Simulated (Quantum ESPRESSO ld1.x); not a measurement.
The numbers below are computed, except where a source is named.
These are the eigenvalues of the occupied orbitals of an atom or ion with whole-number occupations (hartree). Code: ld1.x of Quantum ESPRESSO 7.5. Model: scalar-relativistic Kohn-Sham, revPBE, spin-unpolarised, spherical densities, point nucleus.

orbital  eigenvalue
1s         -5008.08
2s         -972.732
2p         -790.218
3s         -262.431
3p         -212.563
3d         -173.840
4s         -80.8671
4p         -64.6008
4d         -49.8347
4f         -34.7621
5s         -30.0868
5p         -24.7154
5d         -19.4063

Which element is it, and in what charge state? The configuration may be excited.

Answer. Z = 98, californium, charge +20: Cf20+ in [Xe] 4f14 5d10. The list shows which subshells hold electrons but not how many an open one holds; the 1s level, -5008.1 hartree, gives Z - s = 100.1 by -(Z - s)^2/2, which with screening and relativity narrows Z to a few neighbours, and the depths of the outer levels then fix element, charge and occupations together.

Run time: the calculation behind this took 0.82 s of wall time on one thread of Intel Xeon at 2.6 GHz. The host was shared, so the time is rough.
